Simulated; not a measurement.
Species: the hafnium ion Hf2+. Configuration: [Xe] 4f14 5d2 (the NIST ground configuration). All-electron calculation, Dirac Kohn-Sham, PBE, spin-unpolarised, spherical densities, finite nucleus; open shells fill j = l - 1/2 first; Fermi nuclear charge, rms radius 5.347 fm. Program: a radial shooting solver on a logarithmic mesh with Libxc functionals.

Radial electron density D(r) = 4 pi r^2 rho(r):

```
   r/bohr * D(r) (the largest magnitude, 131, reaches the edge; | marks zero)
 0.002255 |         *
 0.002625 |           *
 0.003031 |             *
 0.003529 |                *
 0.004076 |                    *
 0.004707 |                       *
  0.00548 |                           *
 0.006328 |                              *
 0.007367 |                                  *
 0.008508 |                                     *
 0.009826 |                                        *
  0.01144 |                                         *
  0.01321 |                                          *
  0.01538 |                                         *
  0.01776 |                                        *
  0.02051 |                                      *
  0.02388 |                                     *
  0.02758 |                                     *
  0.03211 |                                       *
  0.03708 |                                           *
  0.04317 |                                                *
  0.04985 |                                                    *
  0.05757 |                                                      *
  0.06702 |                                                     *
   0.0774 |                                                *
  0.09011 |                                            *
   0.1041 |                                         *
   0.1202 |                                           *
   0.1399 |                                               *
   0.1616 |                                                 *
   0.1881 |                                              *
   0.2172 |                                      *
   0.2529 |                             *
   0.2921 |                        *
   0.3373 |                         *
   0.3927 |                            *
   0.4535 |                             *
    0.528 |                         *
   0.6097 |                   *
   0.7042 |             *
   0.8198 |         *
   0.9467 |       *
    1.102 |     *
    1.273 |    *
     1.47 |   *
    1.711 | *
    1.976 |*
    2.301 |*
    2.657 *
    3.093 *
    3.573 *
    4.126 *
    4.803 *
    5.547 *
    6.458 *
    7.458 *
```

D(r) has 4 maxima, at r = 0.0130, 0.0585, 0.163, 0.436 bohr, and minima at 0.0253, 0.106, 0.309 bohr, inside which lie 2.01, 11.13, 29.84 electrons.

Cost: the calculation behind this needed 0.17 s of wall time on one thread of Intel Xeon Platinum 8375C. The host was shared, so the time is rough.
